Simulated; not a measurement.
Polarisabilities and homonuclear dispersion coefficients (atomic units). Level of theory: scalar-relativistic Kohn-Sham, PBE, spin-polarised, spherical densities, finite nucleus; open shells are filled with parallel spins first (spin-orbit coupling, left out, can overturn this in heavy ions); Fermi nuclear charge, rms radius of each element as measured or else 0.836 A^(1/3) + 0.57 fm (a radial shooting solver on a logarithmic mesh with Libxc functionals). Response by self-consistent Sternheimer equations with the Hartree and adiabatic LDA kernel, the relativistic mass of each level held fixed and spin-orbit coupling left out. For heavy and open-shell atoms this level of theory can miss by tens of per cent. "Uncoupled" leaves out the induced potential. Quadrupole and octupole values are given only where no p, d or f shell is open.

| species | configuration | alpha1 (bohr^3) | alpha1, uncoupled | alpha2 (bohr^5) | alpha3 (bohr^7) | C6 | C8 | recommended alpha1 |
|---|---|---|---|---|---|---|---|---|
| Mn | [Ar] 3d5 4s2 | 68.99 | 124.1 | - | - | 646.2 | - | 68 +/- 9 |
| Tc | [Kr] 4d5 5s2 | 80.84 | 154.6 | - | - | 916.4 | - | 79 +/- 10 |
| No | [Rn] 5f14 7s2 | 109.2 | 187.0 | 2150 | 47690 | 1471 | 142900 | 110 +/- 6 |
| Pb+ | [Hg] 6p1 | 27.74 | 44.61 | - | - | 236.2 | - | - |
| Bh3+ | [Rn] 5f14 6d4 | 10.66 | 16.65 | - | - | 75.23 | - | - |
| Cr | [Ar] 3d5 4s1 | 70.15 | 108.9 | - | - | 581.9 | - | 83 +/- 12 |
| Cs | [Xe] 6s1 | 404.8 | 477.9 | 14270 | 516100 | 6937 | 1293000 | 400.9 +/- 0.7 |

Recommended values: Schwerdtfeger and Nagle, table of static dipole polarisabilities (2023 update), measured or computed.

Time and hardware: 7 timed runs behind this needed 1.3 to 7.1 s of wall time each (median 2.9 s), on one thread (processor not recorded).
